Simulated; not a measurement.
Gas-phase electronic energies from the program, PBE0-D4/def2-TZVP geometries. CCSD(T)/CBS is the MP2 limit (def2-TZVPP, def2-QZVPP) plus CCSD(T) − MP2 in def2-TZVPP, frozen cores. This one scheme is used for every species. DFT in def2-TZVPP. B3LYP here is the variant with VWN-RPA as its local correlation; programs differ in this. HSE06 is defined as in plane-wave codes. Each species was taken in one conformer, which may not be the lowest.

Reaction (silylene formation by 1,1-elimination): `C#C[SiH2]S` → `C#C` + `[SiH]S`

```csv
level,ΔE (kJ/mol),difference from CCSD(T)/CBS
PBE-D4,188.8,-9.1
r2SCAN-D4,208.9,11.0
B3LYP-D4,189.4,-8.5
r2SCAN0-D4,213.8,15.9
BHLYP-D4,204.7,6.8
revPBE,169.4,-28.5
PBE0,196.2,-1.7
r2SCANh,208.7,10.8
HSE06,196.1,-1.8
LC-ωPBE,213.0,15.1
RPA@PBE/def2-TZVPP,179.2,-18.7
HF/def2-SVP,188.0,-9.9
CCSD/def2-TZVPP,192.5,-5.4
CCSD(T)/def2-TZVPP,193.3,-4.6
HF/CBS(def2),194.2,-3.7
MP2/CBS(def2),217.3,19.4
CCSD(T)/CBS,197.9,0
```

Task: What do rigid-rotor, harmonic-oscillator terms from PBE0-D4/def2-TZVP frequencies (298.15 K, 1 bar) make of the CCSD(T)/CBS value? (Best estimate.)

Result: Computed: ΔZPE = -4.7 kJ/mol, ΔH = +195.8 kJ/mol, ΔS = 132 J/(mol·K), ΔG = +156.5 kJ/mol.

Largest T1 diagnostic among the species: 0.016.

From r2SCAN to r2SCAN0 (25 % exact exchange), in def2-TZVPP and without D4, ΔE moves by +4.5 kJ/mol. The D4 term adds +11.9 kJ/mol with B3LYP and +6.6 kJ/mol with PBE0; it sums over pairs of atoms, weighted by their polarisabilities, and B3LYP, whose exchange is more repulsive, gets the larger term. Leaving LDA and LC-ωPBE aside and taking each functional with its dispersion term where it has one, the values, not all of them listed here, spread over 38.0 kJ/mol, from BLYP-D4 to r2SCAN0-D4. LDA lies +25.8 kJ/mol from PBE without D4.

CCSD(T)/CBS has its own doubt, a few kJ/mol and more with outer-core shells, so smaller differences from it don't rank the levels.

Wall times of runs on species here (4 to 8 atoms): CCSD(T)/def2-SVP single point (3 runs), 0.25 to 2.6 s each; BHLYP-D4/def2-TZVPP single point (3 runs), 0.4 to 3.7 s each; PBE0-D4/def2-TZVPP single point (3 runs), 0.4 to 3.2 s each; LC-wPBE/def2-TZVPP single point, 3 s; PBE0-D4/def2-TZVP relaxation (3 runs), 2.4 to 22 s each; PBE0-D4/def2-TZVP vibrational analysis (3 runs), 6 s to 2 min each. They ran on 2 threads of Arm Neoverse V1 (where recorded). Some hosts were shared, and the program was a development build.
